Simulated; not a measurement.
Charge is removed step by step from the 6d down level of neutral moscovium, starting from [Rn] 5f14 6d(up 5, down 5) 7s2 7p3. Calculated with a radial shooting solver on a logarithmic mesh with Libxc functionals: non-relativistic Kohn-Sham, r2SCAN, spin-polarised, spherical densities, point nucleus; open shells are filled with parallel spins first (spin-orbit coupling, left out, can overturn this in heavy ions); meta-GGA in the generalised Kohn-Sham scheme; relativity is left out, which matters for an element this heavy.

\begin{tabular}{lrrr}
removed (e) & E - E(0) (eV) & eigenvalue (eV) & E minus straight line (eV) \\ \hline
0 & 0.000 & -28.722 & 0.000 \\
0.125 & 3.671 & -30.018 & -0.592 \\
0.25 & 7.506 & -31.340 & -1.021 \\
0.375 & 11.507 & -32.684 & -1.282 \\
0.5 & 15.678 & -34.050 & -1.375 \\
0.625 & 20.020 & -35.437 & -1.295 \\
0.75 & 24.538 & -36.842 & -1.041 \\
0.875 & 29.232 & -38.266 & -0.610 \\
1 & 34.105 & -39.707 & 0.000 \\
\end{tabular}

Removing the whole electron costs 34.105 eV by Delta-SCF, against 28.722 eV from minus the eigenvalue at the starting occupation. Slater's transition state (half an electron removed) gives 34.050 eV. Integrating minus the eigenvalue over the occupation (Janak's theorem) gives 34.105 eV. The mean slope of the eigenvalue, de/dn, is 11.0 eV per electron.

Time and hardware: 9 timed runs behind this took 0.3 to 0.33 s of wall time each (median 0.32 s), on one thread (processor not recorded).
